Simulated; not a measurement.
Problem. The mean radii <r> (bohr) of the occupied orbitals of an atom or ion are listed with their occupations. Calculated with a radial shooting solver on a logarithmic mesh with Libxc functionals: scalar-relativistic Kohn-Sham, MS2 meta-GGA, spin-polarised, spherical densities, finite nucleus; meta-GGA in the generalised Kohn-Sham scheme; Fermi nuclear charge, rms radius of each element as measured or else 0.836 A^(1/3) + 0.57 fm.

orbital  occ.      <r>
1s down     1  0.01260
1s up       1  0.01260
2s up       1  0.05282
2s down     1  0.05282
2p up       3  0.04999
2p down     3  0.04999
3s up       1   0.1364
3s down     1   0.1364
3p up       3   0.1419
3p down     3   0.1419
3d up       5   0.1295
3d down     5   0.1295
4s up       1   0.2937
4s down     1   0.2937
4p up       3   0.3185
4p down     3   0.3185
4d up       5   0.3297
4d down     5   0.3296
4f up       7   0.3215
4f down     7   0.3214
5s up       1   0.6024
5s down     1   0.6015
5p up       3   0.6803
5p down     3   0.6790
5d up       5   0.7897
5d down     5   0.7883
6s up       1    1.329
6s down     1    1.339
6p up       3    1.678
6p down     3    1.705
5f up       7    1.229
7s up       1    3.939
7s down     1    4.069
5f down     2    1.291

Name the element and its charge. Open shells, if any, are filled with parallel spins first.

Solution. Z = 97, berkelium, charge 0: Bk in [Rn] 5f9 7s2. The 1s radius gives Z: for a bare nucleus <r> = (2 gamma + 1)/(2Z) with gamma = sqrt(1 - (Z/c)^2), 0.01244 bohr for Z = 97, and screening makes it slightly larger (0.01260 here). The occupations add up to 97, and the charge is Z minus that.

Timing: the run behind this took 0.45 s of wall time on one thread (processor not recorded).
